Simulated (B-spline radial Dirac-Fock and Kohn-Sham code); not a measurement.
The computed values come from a radial finite-basis atomic code: ΔSCF Dirac-Fock with Breit, self-energy and vacuum polarisation, finite nucleus, configuration average. No correlation.

Question: Identify the element and charge state from the binding energies below (tabulated ground configuration; the least bound level is included).

```
level  binding energy (eV)
   L2                475.2
   L3                472.3
   M1                175.3
```

Answer: K⁸⁺: Z = 19 with 11 electrons, [Ne] 3s1.

Question: An atom or ion in its tabulated ground configuration has these computed binding energies (the last is its least bound level). Which is it?

```
level  binding energy (eV)
   M4               4902.9
   M5               4654.6
   N1               2169.5
   N2               1974.1
   N3               1619.8
   O2                627.8
 P2,3                243.6
```

Answer: Es¹⁴⁺: Z = 99 with 85 electrons, [Xe] 4f14 5d10 5f4 6s2 6p1.

Question: Identify the element and charge state from the binding energies below (tabulated ground configuration; the least bound level is included).

```
level  binding energy (eV)
   M1               4295.8
   M2               4029.4
   M4               3232.6
   M5               3156.6
   N1               1707.2
   N3               1490.2
 N6,7               1059.8
```

Answer: Ir³⁰⁺: Z = 77 with 47 electrons, [Kr] 4d10 4f1.
